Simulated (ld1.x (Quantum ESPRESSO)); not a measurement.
**What one change does to a pseudopotential (Ac (Z = 89), TM)**

actinium (Ac), norm-conserving Troullier–Martins (Kleinman–Bylander form), made with ld1.x (Quantum ESPRESSO) 7.5 (Wu–Cohen, scalar-relativistic). Core [Rn], reference 6d1 7s2 7p0. Waves: 7p (bound, empty): rc 3.70 bohr; 6d (bound): rc 4.10 bohr; 5f channel at 0.15 Ry: rc 4.35 bohr; 7s (bound): rc 3.50 bohr. Local part: the s channel. Core correction: none.

All-electron outer shells of the reference configuration (Wu–Cohen, scalar-relativistic, ld1.x):

```csv
shell,level (eV),outermost node (bohr),outermost maximum (bohr)
6s,-40.62,0.83,1.45
6p,-20.12,0.95,1.75
7s,-3.98,1.90,3.76
6d,-2.27,1.17,2.65
7p,-1.14,2.40,5.14
```

Change: wave 6d (bound): rc 4.10 bohr becomes 6d (bound): rc 5.58 bohr.

Cutoffs: the cutoffs (Ry, on a coarse ladder) from which the occupation-weighted sum of valence levels, in a spherical-Bessel basis at the reference potential, stays within 10 and 1 mRy of its value at 400 Ry; they do not see the model core or the augmentation charge, which bear on the density cutoff. Errors are all-electron minus pseudo energies relative to the spin-unpolarised reference configuration.

Q: What does the change do?

A: Both files are very soft, the changed one slightly softer (loose and tight cutoff 8 and 10 Ry → 6 and 8 Ry on this coarse ladder); both files keep a bound ghost (p); of the 7 tests that both files solve, the error grows in 4 and shrinks in 1 by more than 15 % and 0.3 meV (median size 9.6 → 18.1 meV).

| quantity | base | changed |
| --- | --- | --- |
| cutoff, loose | 8 Ry | 6 Ry |
| cutoff, tight | 10 Ry | 8 Ry |
| loose cutoff by channel (10 mRy a level) | d 8 Ry, s 6 Ry | d 6 Ry, s 6 Ry |
| bound ghosts | p | p |
| error for 6d1 7s1 7p0, meV [ΔE 6.30 eV] | -32 | -35 |
| error for 6d1 7s0 7p0, meV [ΔE 17.48 eV] | -117 | -143 |
| error for 6d1 7s1.5 7p0, meV [ΔE 2.56 eV] | -6.4 | -7.0 |
| error for 6d2 7s1 7p0, meV [ΔE 1.77 eV] | +9.3 | +18 |
| error for 6d1 7s0 7p2, meV [ΔE 5.91 eV] | +9.6 | +7.8 |
| error for 6d0 7s2 7p0, meV [ΔE 5.16 eV] | +74 | +96 |
| error for 6d1 7s0 7p1, meV [ΔE 9.91 eV] | -5.0 | -17 |

 A true bound ghost makes a file unfit for plane-wave use even where its test errors are small: the radial tests pick states by their node count and pass the ghost by.

Time and hardware: of two timed runs behind this, the shorter took 2.5 s of wall time and the longer 3.7 s, on one thread (processor not recorded).
